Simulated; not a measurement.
`C[SiH](N)[SiH2]O` + H₂Se → `C[SiH](N)[SeH]` + silanol  (cleavage of the Si–Si bond)

Computed with an electronic-structure code on PBE0-D4/def2-TZVP structures; ΔE is electronic, products minus reactants. CCSD(T)/CBS adds triple-zeta CCSD(T) − MP2 to the extrapolated MP2 energy (def2 sets, frozen cores). Functionals use def2-TZVPP. B3LYP here is the variant with VWN-RPA as its local correlation; programs differ in this. For Se outer-core shells are correlated without core-valence functions, which leaves a few kJ/mol of doubt a bond. Scalar relativity is left out up to krypton. One conformer a species, not always the lowest.

```csv
level,ΔE (kJ/mol),difference from CCSD(T)/CBS
r2SCAN-D4,-79.9,7.1
PBE0-D4,-75.3,11.7
ωB97X-V,-80.1,6.9
PBE,-69.9,17.1
PBE0,-77.3,9.7
B3LYP,-82.4,4.6
HF/def2-TZVPP,-101.4,-14.4
MP2/def2-TZVPP,-94.1,-7.1
SCS-MP2/def2-TZVPP,-93.0,-6.0
CCSD/def2-TZVPP,-85.0,2.0
CCSD(T)/def2-TZVPP,-82.7,4.3
HF/def2-QZVPP,-102.1,-15.1
MP2/def2-QZVPP,-96.8,-9.8
SCS-MP2/def2-QZVPP,-95.4,-8.4
HF/CBS(def2),-102.2,-15.2
CCSD/CBS(def2),-89.3,-2.3
CCSD(T)/CBS,-87.0,0
```

Largest T1 diagnostic among the species: 0.011.

In def2-TZVPP, CCSD(T) changes the Hartree–Fock value by +18.7 kJ/mol (the triples alone add +2.3 kJ/mol) and MP2 changes it by +7.3 kJ/mol. From PBE to PBE0 (25 % exact exchange), in def2-TZVPP and without D4, ΔE moves by −7.4 kJ/mol.

CCSD(T)/CBS has its own doubt, a few kJ/mol and more with outer-core shells, so smaller differences from it don't rank the levels.

Wall times of runs on species here (3 to 14 atoms): PBE0-D4/def2-TZVPP single point (4 runs), 0.56 to 3.2 s each; wB97X-V/def2-TZVPP single point (4 runs), 1.3 to 8 s each; PBE0-D4/def2-TZVP vibrational analysis (3 runs), 4.5 s to 2.8 min each; CCSD(T)/def2-TZVPP single point (4 runs), 1.4 s to 6.7 min each. They ran on 2 to 4 threads of various AMD EPYC, Arm Neoverse and Intel Xeon processors (where recorded). Some hosts were shared with other jobs. The program was a development build.
